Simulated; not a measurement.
Results of a calculation; reference values are marked as such.
Polarisability of the neodymium ion Nd+, [Xe] 4f4 6s1, at imaginary frequency. Code: a radial shooting solver on a logarithmic mesh with Libxc functionals. Model: non-relativistic Kohn-Sham, LDA (Slater exchange, Perdew-Wang correlation), spin-polarised, spherical densities, point nucleus; open shells are filled with parallel spins first (spin-orbit coupling, left out, can overturn this in heavy ions); relativity is left out, which matters for an element this heavy. Response by self-consistent Sternheimer equations with the Hartree and adiabatic LDA kernel.

w (hartree)  alpha1(iw) (bohr^3)
0.00266                    105.4
0.0143                     103.6
0.0360                     94.78
0.0697                     74.87
0.118                      50.41
0.186                      31.35
0.280                      19.78
0.413                      13.21
0.605                      9.134
0.892                      6.185
1.35                       3.866
2.12                       2.145
3.59                       1.025
6.94                      0.3859
17.5                     0.08676

Static values: alpha1 = 105.5 bohr^3 (15.63 angstrom^3; uncoupled 147.4). C6 = 1021, triple-dipole C9 = 74400 atomic units. One-pole (London) frequency 4 C6 / (3 alpha1^2) = 0.122 hartree, against 0.305 for minus the highest occupied eigenvalue. The dipole shielding factor is 0.983, as the force sum rule N/Z = 0.983 demands.

Cost: the run behind this took 2.2 s of wall time on one thread (processor not recorded).
